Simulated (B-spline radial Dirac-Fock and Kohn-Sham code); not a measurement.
## Np⁴³⁺: scattering cross sections and density moments

System: the Np⁴³⁺ ion in the configuration [Kr] 4d10 4f4.

Calculated with a radial B-spline solver, using Dirac-Fock densities.

- Sum of ⟨r⟩: 9.898 bohr
- Sum of ⟨r²⟩: 2.927 bohr²
- Sum of ⟨1/r⟩: 734.60 per bohr
- Langevin diamagnetic susceptibility: -2.32 × 10⁻⁶ cm³/mol
- Lamb shielding (α²/3)Σ⟨1/r⟩: 13040 ppm

Coherent scattering is the Thomson cross section weighted by f₀², without anomalous dispersion; incoherent scattering is Klein-Nishina weighted by S. The Lamb formula is the non-relativistic shielding expression. Electron correlation is left out. A dash stands where the photon energy is too low for the approximation behind that column; near and below the binding energies the other columns are rough too.

```tsv
hν (keV)	coherent (b)	incoherent (b)	incoherent per electron (b)
2	1645	–	–
5	1553	–	–
8.0478	1403	–	–
10	1292	–	–
17.4793	882.0	6.072	0.121
50	255.4	14.51	0.290
100	88.00	17.67	0.353
500	5.140	13.72	0.274
```

Incoherent scattering overtakes coherent scattering between 100 and 500 keV.
